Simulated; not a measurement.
Values are calculated unless marked as measured or tabulated.
Q: Bk16+, configuration [Hg] 5f1. Code: a radial shooting solver on a logarithmic mesh with Libxc functionals. Model: scalar-relativistic Kohn-Sham, BLYP, spin-unpolarised, spherical densities, finite nucleus; Fermi nuclear charge, rms radius 5.82 fm (estimated from 0.836 A^(1/3) + 0.57 fm). Some entries of the table are withheld. Estimate them.

orbital  occ.  eigenvalue (Ry)  <r> (bohr)
1s          2        -9729.946     0.01260
2s          2        -1875.957     0.05284
2p          6        -1532.993         (1)
3s          2        -498.8641      0.1365
3p          6        -404.8043      0.1419
3d         10        -329.5649      0.1295
4s          2              (2)      0.2936
4p          6              (3)      0.3184
4d         10        -88.34844      0.3291
4f         14        -58.88353         (4)
5s          2        -50.50851      0.5941
5p          6        -40.51107      0.6643
5d         10        -30.46219      0.7472
6s          2        -23.01209         (5)
5f          1        -20.63786      0.8849

A: 
(1) 2p <r> (bohr): 0.04999
(2) 4s eigenvalue (Ry): -147.7141
(3) 4p eigenvalue (Ry): -116.9986
(4) 4f <r> (bohr): 0.3200
(5) 6s <r> (bohr): 1.126

Run time: the calculation behind this needed 0.13 s on one thread (processor not recorded).
